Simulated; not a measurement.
Reactions of `[SiH3]B[SiH2][SiH3]`.

Gas-phase electronic energies from the program, PBE0-D4/def2-TZVP geometries. CCSD(T)/CBS adds triple-zeta CCSD(T) − MP2 to the extrapolated MP2 energy (def2 sets, frozen cores). This one scheme is used for every species. One conformer a species, not always the lowest.

Task: Order these by ΔE at CCSD(T)/CBS, lowest first. (Estimate.)
A. `[SiH3]B[SiH2][SiH3]` + SiH₄ → `[SiH3]B[SiH3]` + `[SiH3][SiH3]`
B. `[SiH3]B[SiH2][SiH3]` + H₂ → `B[SiH2][SiH3]` + SiH₄
C. `[SiH3]B[SiH2][SiH3]` + HCl → `[SiH3]B[SiH2]Cl` + SiH₄
D. `[SiH3]B[SiH2][SiH3]` + HCl → `[SiH3][SiH2]BCl` + SiH₄
E. `[SiH3]B[SiH2][SiH3]` + `C[SiH](N)S` → `C[SiH](S)N[SiH3]` + `[SiH3]B[SiH3]`
F. `[SiH3]B[SiH2][SiH3]` + H–F → `FB[SiH2][SiH3]` + SiH₄

Result: F (-33.6 kcal/mol), D (-25.4 kcal/mol), C (-19.6 kcal/mol), E (-10.5 kcal/mol), B (-6.4 kcal/mol), A (+3.0 kcal/mol).

Largest T1 diagnostic: 0.015, for `[SiH3]B[SiH2][SiH3]`.

Wall-clock times of runs on species here: PBE0-D4/def2-TZVP vibrational analysis (10 runs), 0.15 s to 5.2 min each. They ran on 2 threads of various Arm Neoverse and Intel Xeon processors (where recorded). Some shared hosts; development build.
